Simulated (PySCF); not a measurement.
Isomers of C5H13O2P, mass 136.065 u with the commonest isotopes. Level of theory: PBE0/pcSseg-1 in PySCF (dipole) on a GFN2-xTB geometry, gas phase. One conformer each, none proved a minimum here; rigid rotors.

Question: Order these by rotational constant C, smallest first.
A. `[CH3:1][O:2][CH2:3][CH2:4][P:5]([CH3:6])([CH3:7])=[O:8]` with C1–O2–C3–C4 -164°, O2–C3–C4–P5 55°, C3–C4–P5–C6 163°
B. `[CH3:1][O:2][CH2:3][CH2:4][PH:5][CH2:6][O:7][CH3:8]` with C1–O2–C3–C4 -171°, O2–C3–C4–P5 32°, C3–C4–P5–C6 -97°, C4–P5–C6–O7 177°, P5–C6–O7–C8 61°
C. `[CH3:1][CH2:2][P@:3]([CH3:4])(=[O:5])[CH2:6][O:7][CH3:8]` with C1–C2–P3–C4 179°, C2–P3–C6–O7 -52°, P3–C6–O7–C8 180°
D. `[CH3:1][CH2:2][CH2:3][CH2:4][P@:5]([CH3:6])(=[O:7])[OH:8]` with C1–C2–C3–C4 -178°, C2–C3–C4–P5 -178°, C3–C4–P5–C6 -179°, C4–P5–O8–H 124°
E. `[CH3:1][CH2:2][C@@H:3]([CH3:4])[P@@:5]([CH3:6])(=[O:7])[OH:8]` with C1–C2–C3–C4 174°, C2–C3–P5–C6 -61°, C3–P5–O8–H -125°

Answer: D (735.6 MHz), B (764.9 MHz), C (991.0 MHz), A (1045 MHz), E (1159 MHz).

Question: Order these by out-of-plane moment Σ m c² = (Ia + Ib − Ic)/2, largest first.
A. `[CH3:1][O:2][CH2:3][CH2:4][P:5]([CH3:6])([CH3:7])=[O:8]` with C1–O2–C3–C4 -164°, O2–C3–C4–P5 55°, C3–C4–P5–C6 163°
B. `[CH3:1][CH2:2][P@:3]([CH3:4])(=[O:5])[CH2:6][O:7][CH3:8]` with C1–C2–P3–C4 179°, C2–P3–C6–O7 -52°, P3–C6–O7–C8 180°
C. `[CH3:1][CH2:2][CH2:3][CH2:4][P@:5]([CH3:6])(=[O:7])[OH:8]` with C1–C2–C3–C4 -178°, C2–C3–C4–P5 -178°, C3–C4–P5–C6 -179°, C4–P5–O8–H 124°
D. `[CH3:1][CH2:2][C@@H:3]([CH3:4])[P@@:5]([CH3:6])(=[O:7])[OH:8]` with C1–C2–C3–C4 174°, C2–C3–P5–C6 -61°, C3–P5–O8–H -125°
E. `[CH3:1][O:2][CH2:3][CH2:4][PH:5][CH2:6][O:7][CH3:8]` with C1–O2–C3–C4 -171°, O2–C3–C4–P5 32°, C3–C4–P5–C6 -97°, C4–P5–C6–O7 177°, P5–C6–O7–C8 61°

Answer: D (76.20 u·Å²), B (73.22 u·Å²), A (71.12 u·Å²), C (61.06 u·Å²), E (37.61 u·Å²).

Question: Order these by rotational constant B, largest first.
A. `[CH3:1][CH2:2][C@@H:3]([CH3:4])[P@@:5]([CH3:6])(=[O:7])[OH:8]` with C1–C2–C3–C4 174°, C2–C3–P5–C6 -61°, C3–P5–O8–H -125°
B. `[CH3:1][CH2:2][P@:3]([CH3:4])(=[O:5])[CH2:6][O:7][CH3:8]` with C1–C2–P3–C4 179°, C2–P3–C6–O7 -52°, P3–C6–O7–C8 180°
C. `[CH3:1][CH2:2][CH2:3][CH2:4][P@:5]([CH3:6])(=[O:7])[OH:8]` with C1–C2–C3–C4 -178°, C2–C3–C4–P5 -178°, C3–C4–P5–C6 -179°, C4–P5–O8–H 124°
D. `[CH3:1][O:2][CH2:3][CH2:4][P:5]([CH3:6])([CH3:7])=[O:8]` with C1–O2–C3–C4 -164°, O2–C3–C4–P5 55°, C3–C4–P5–C6 163°
E. `[CH3:1][O:2][CH2:3][CH2:4][PH:5][CH2:6][O:7][CH3:8]` with C1–O2–C3–C4 -171°, O2–C3–C4–P5 32°, C3–C4–P5–C6 -97°, C4–P5–C6–O7 177°, P5–C6–O7–C8 61°

Answer: A (1455 MHz), B (1222 MHz), D (1117 MHz), E (893.8 MHz), C (757.0 MHz).

| SMILES | point group | Ia (u·Å²) | Ib (u·Å²) | Ic (u·Å²) | κ | μa (D) | μb (D) | μc (D) |
| --- | --- | --- | --- | --- | --- | --- | --- | --- |
| COCCP(C)(C)=O | C1 | 173.40 | 452.34 | 483.50 | -0.92 | 0.22 | 1.25 | 2.82 |
| CC[P@](C)(=O)COC | C1 | 242.79 | 413.60 | 509.95 | -0.58 | 3.29 | 0.79 | 1.96 |
| COCCPCOC | C1 | 170.53 | 565.44 | 660.74 | -0.88 | 1.83 | 1.17 | 0.74 |
| CCCC[P@](C)(=O)O | C1 | 141.54 | 667.61 | 687.03 | -0.98 | 0.46 | 1.96 | 1.57 |
| CC[C@@H](C)[P@@](C)(=O)O | C1 | 241.11 | 347.24 | 435.95 | -0.37 | 0.46 | 2.28 | 1.13 |

Timing: 5 timed runs behind this (PBE0/pcSseg-1 NMR shielding; inputs of 21 atoms) took 19 s to 1.9 min of wall time each (median 99 s), on one thread of AMD EPYC 9R45 (where recorded). Some hosts were shared with other jobs.
